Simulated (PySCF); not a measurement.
Ds⁷⁹⁺: ionisation energy

Ds⁷⁹⁺ [Ar] 3d10 4s2 4p1 [4p1/2^1, M_J = 1/2] → Ds⁸⁰⁺ [Ar] 3d10 4s2, as a difference of total energies. All numbers are calculated (PySCF 2.14, the two-component X2C-1e Hamiltonian, in an uncontracted even-tempered set (15 s from 18 bohr⁻², ratio 2.8; 14 p from 24 bohr⁻², ratio 2.8; 8 d from 42 bohr⁻², ratio 2.8; 4 f from 93 bohr⁻², ratio 3)). Correlated levels: [Ne] frozen; the 60 highest virtual spinors dropped. "Screened" scales the spin-orbit matrix elements by Boettger's factors to mimic the two-electron term; Breit and QED terms are absent.

| method | ionisation energy (eV) |
| --- | --- |
| GHF (spin-free) | 6679.0 |
| GMP2 (spin-free) | 6679.9 |
| GHF (screened spin-orbit) | 7329.0 |
| GMP2 (screened spin-orbit) | 7329.5 |

Breit and QED terms and the two-electron picture change are absent.

The spin-free rows lack the spin-orbit shift.

For comparison: 7350 ± 140 eV (theoretical estimate listed by NIST; NIST Atomic Spectra Database, ionization energies).
